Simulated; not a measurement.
Basis sets compared for (HMg-mu-OMe)2 (C2H8Mg2O2). The state is a singlet with charge 0. Geometry r2SCAN-D4/def2-SVP. The program on 4 threads of Intel Xeon 6975P-C on a shared host; times are rough, and most runs start from earlier orbitals.

Cartesian coordinates in Å:
```
C 0.7155 -2.4809 -0.8317
C -0.7265 2.4725 0.8467
Mg 1.2109 0.0755 0.8101
Mg -1.2002 -0.0690 -0.8200
O 0.3445 -1.1900 -0.4013
O -0.3452 1.1876 0.4076
H 2.6421 0.1665 1.7396
H -2.6002 -0.1341 -1.7979
H 1.8134 -2.6088 -0.8200
H 0.3714 -2.6755 -1.8640
H 0.2818 -3.2640 -0.1823
H -1.1643 2.4397 1.8617
H -1.4809 2.9193 0.1737
H 0.1376 3.1611 0.8778
```

Another isomer (singlet) lies 1.75 eV lower at PBE0-D4/def2-TZVP; other spin states weren't run for this one.

Binding counts from free atoms (C triplet, Mg singlet, O triplet, H doublet) in the same basis, without a counterpoise term.

```tsv
level	functions	energy (Eh)	HOMO (eV)	LUMO (eV)	binding per atom (eV)	wall time
PBE-D4/def2-SVP	132	-630.9072	-5.93	-1.00	3.58	0.95 s
PBE0-D4/def2-SVP	132	-630.9654	-7.13	-0.28	3.52	1.4 s
```

Task: Estimate the rows for PBE-D4/def2-TZVP (with forces), PBE0-D4/def2-TZVP.

Result: 
| level | functions | energy (Eh) | HOMO (eV) | LUMO (eV) | binding per atom (eV) | wall time |
| --- | --- | --- | --- | --- | --- | --- |
| PBE-D4/def2-TZVP (with forces) | 236 | -631.3096 | -5.97 | -1.18 | 3.53 | 1.9 s |
| PBE0-D4/def2-TZVP | 236 | -631.3631 | -7.16 | -0.45 | 3.47 | 2.5 s |
